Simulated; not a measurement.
Basis-set extrapolation for C₁₀H₉N (`Cc1cccc2cccnc12`) (PBE0-D4/def2-TZVP geometry, frozen core). Multiplicity 1, RHF reference.

```
                      def2-TZVPP   def2-QZVPP
                 HF  -438.539409  -438.557374
    MP2 correlation    -1.773696    -1.886384
CCSD(T) correlation    -1.900016      not run
```

Energies in hartree. Use E(X) = E(∞) + A·exp(−7.88·√X) for Hartree–Fock and E(X) = E(∞) + B·X^(−2.97) for correlation, with X = 3 and 4, and add CCSD(T) minus MP2 of the smaller set to the MP2 limit.

Question: What is the CCSD(T) energy at the basis-set limit?

Answer: HF limit: -438.557374 + (-0.017965) × 0.13774 = -438.55985. MP2 limit: -1.886384 + (-0.112688) × 0.74074 = -1.96986. Higher-order term: -1.900016 − (-1.773696) = -0.12632. Total: -440.65603 hartree, 568.7 kJ/mol below CCSD(T)/def2-TZVPP.

Wall times of runs on this molecule (20 atoms): PBE0-D4/def2-TZVPP single point, 3.9 s; CCSD(T)/def2-TZVPP single point, 44 s. They ran on one NVIDIA H100 GPU, with 4 threads of AMD EPYC 7R13. The hosts and some GPUs were shared with other jobs. The program was a development build.
